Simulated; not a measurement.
The gradient vanishes at this geometry of [TaH6]−.

```xyz
7

Ta     0.0000     0.0000     0.0000
H      0.0000     0.0000     1.8858
H      0.0000     0.0000    -1.8858
H      1.8858     0.0000     0.0000
H      0.0000     1.8858     0.0000
H     -1.8858     0.0000     0.0000
H      0.0000    -1.8858     0.0000
```
Charge -1, spin multiplicity 1.

### Question
Is this stationary point a minimum or a saddle point for PBE/def2-TZVPD with def2 ECPs, restricted as run? Give the evidence from the Hessian.

### Answer
Saddle of order 6, 1138i, 1138i, 1138i, 924i cm⁻¹. Modes (cm⁻¹): 1138i, 1138i, 1138i, 924i, 924i, 924i (the lowest ones). The lowest imaginary mode moves mainly H2, H3, H7, H5. Stepping along it and relaxing lowers the energy by 1.48 eV: the bonds are kept, in a shape that is six-coordinate with largest angles of 180° and 129° (that point against this one: H–Ta 1.81/1.89 against 1.89 Å; sorted bond angles differing by up to 51°), and the point group is then D2d (saddle of order 2, 499i, 499i cm⁻¹). Further pushes lead 0.68 eV lower still, to a minimum (same bonds, six-coordinate with largest angles of 127° and 127°; C3v). Spin–orbit coupling is left out, which matters for heavy atoms.
